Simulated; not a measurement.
Results of a calculation; reference values are marked as such.
Md34+, configuration [Kr] 4d10 4f14 5s2 5p5. Level of theory: scalar-relativistic Kohn-Sham, LB94 model potential, spin-polarised, spherical densities, finite nucleus; open shells are filled with parallel spins first (spin-orbit coupling, left out, can overturn this in heavy ions); Fermi nuclear charge, rms radius 5.89 fm (estimated from 0.836 A^(1/3) + 0.57 fm) (a radial shooting solver on a logarithmic mesh with Libxc functionals).

X-ray form factor f0, the Fourier transform of the density (f0(0) = 67):

sin(theta)/lambda (1/angstrom),f0 (electrons)
0.05,66.890
0.1,66.561
0.15,66.019
0.2,65.274
0.25,64.340
0.3,63.232
0.4,60.570
0.5,57.453
0.6,54.052
0.8,47.018
1,40.417
1.25,33.425
1.5,27.896
2,20.302

Run time: the calculation behind this took 0.36 s on one thread (processor not recorded).
